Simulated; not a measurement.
Question: Charge is removed step by step from the 6s level of neutral rhenium, starting from [Xe] 4f14 5d5 6s2. Code: a radial shooting solver on a logarithmic mesh with Libxc functionals. Model: scalar-relativistic Kohn-Sham, SCAN, spin-unpolarised, spherical densities, finite nucleus; meta-GGA in the generalised Kohn-Sham scheme; Fermi nuclear charge, rms radius 5.3698 fm. At the starting occupation the eigenvalue is -6.476 eV. Estimate the energy to remove one whole electron from this level, the eigenvalue at the end, and how far E(n) bends from a straight line.

Answer: Delta-SCF 9.754 eV; final eigenvalue -12.979 eV; the deviation from the straight line is -0.803 eV at 0.5 electron removed, the largest on the grid computed. Slater's transition state (half an electron removed) gives 9.760 eV. Integrating minus the eigenvalue over the occupation (Janak's theorem) gives 9.750 eV. In this scalar-relativistic scheme the density is built from large components alone, so the theorem holds only approximately. The mean slope of the eigenvalue, de/dn, is 6.50 eV per electron. Ionisation energy of Re in the NIST Atomic Spectra Database: 7.834 eV (measured).

Beside tabulated values, note that spin-unpolarised runs miss the spin-polarisation part of the exchange energy of open shells.

Time and hardware: 11 timed runs behind this needed 0.1 s of wall time each, on one thread (processor not recorded).
